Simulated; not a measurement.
At34+, configuration [Kr] 4d10 4f5.

All-electron calculation, scalar-relativistic Kohn-Sham, exchange-only LDA, spin-polarised, spherical densities, point nucleus; open shells are filled with parallel spins first (spin-orbit coupling, left out, can overturn this in heavy ions). Program: a radial shooting solver on a logarithmic mesh with Libxc functionals.

Energy parts (hartree):
total: -22233.0782
kinetic: 25501.1442
electron-nucleus: -53344.9967
Hartree: 5952.7325
exchange: -341.9583

Orbitals (lengths in bohr, moments of r in powers of bohr):
orbital	occ.	eigenvalue (hartree)	<r>	<1/r>
1s down	1	-3569.412	0.01529	107.3
1s up	1	-3569.411	0.01529	107.3
2s up	1	-684.9525	0.06431	25.23
2s down	1	-684.9369	0.06431	25.23
2p up	3	-589.4846	0.05884	21.85
2p down	3	-589.4717	0.05884	21.85
3s up	1	-201.7616	0.1655	9.366
3s down	1	-201.4945	0.1654	9.376
3p up	3	-174.6452	0.1679	8.400
3p down	3	-174.3713	0.1678	8.409
3d up	5	-148.4016	0.1522	7.857
3d down	5	-148.1867	0.1520	7.866
4s up	1	-79.14777	0.3487	4.251
4s down	1	-78.76872	0.3491	4.244
4p up	3	-69.75001	0.3671	3.854
4p down	3	-69.39178	0.3677	3.846
4d up	5	-59.61648	0.3724	3.555
4d down	5	-59.26228	0.3731	3.546
4f up	5	-49.15368	0.3535	3.290
4f down	0	-48.75186	0.3546	3.283
5s up	0	-41.09793	0.6374	2.262
5s down	0	-40.91024	0.6390	2.255
5p up	0	-37.26336	0.6747	2.089
5p down	0	-37.09223	0.6766	2.082

The highest occupied level is 4f up at -1337.5 eV. Summed over all electrons, <r^2> = 4.060 bohr^2, which gives a Langevin (diamagnetic) susceptibility term of -3.22 x 10^-6 cm^3/mol.

The run behind this took 0.24 s of wall time on one thread (processor not recorded).
